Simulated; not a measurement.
# Energy profile

The step: CH₇NSSi ([CH3][NH][SiH2][SH]) → CH₅NSi ([CH3][N][SiH2]) + H₂S; bonds formed: S2–H5; bonds broken: Si1–S2, N3–H5 (atoms numbered as in the saddle structure below).

```xyz
11
angstrom
Si -0.2970 -1.0146 -0.8097
S 1.8994 -1.5443 0.3125
N -0.0598 0.5493 -0.5340
C -0.6812 1.5613 0.2647
H 1.5041 -0.2004 0.0015
H -1.3050 -1.9007 -0.1483
H 0.1478 -1.6030 -2.0933
H 1.3410 -1.4469 1.5304
H -1.6030 1.2363 0.7687
H -0.9430 2.4373 -0.3417
H -0.0035 1.9258 1.0492
```

Electronic energies by CCSD(T) at an estimated basis limit (MP2 extrapolated from triple and quadruple zeta, plus CCSD(T) − MP2 in triple zeta), on PBE0-D4/def2-TZVP structures; CH$_{7}$NSSi, closed shell; no counterpoise correction. Basis: def2-TZVPP and def2-QZVPP; cores frozen in the correlated methods. Extrapolation: Hartree–Fock as exp(−7.88 √X), correlation as X^−2.97.

(1) Give the profile in eV, counted from the start structure. (To be estimated.)

T1 diagnostic: at most 0.017. The restricted Hartree–Fock reference is unstable towards an unrestricted one at one or more of these structures.

Answers

(1) By the calculation:
```csv
point,eV
start structure,0.000
saddle,3.073
end structure,2.788
"separated: CH$_{5}$NSi (linked as [CH3][N][SiH2]; Si1, N3, C4, H6, H7, H9, H10, H11; singlet) + H$_{2}$S (S2, H5, H8; singlet)",2.945
```

For scale, one of the runs: CCSD(T)/def2-TZVPP, 244 basis functions, launched by `dft run in.yaml --threads 4 --pin off --events-out ev --progress --plain --max-ram 9574MiB`. Time: 99 s of wall clock on 4 CPU threads of an Arm Neoverse V2; the host was shared. Peak host memory: 4.6 GiB.
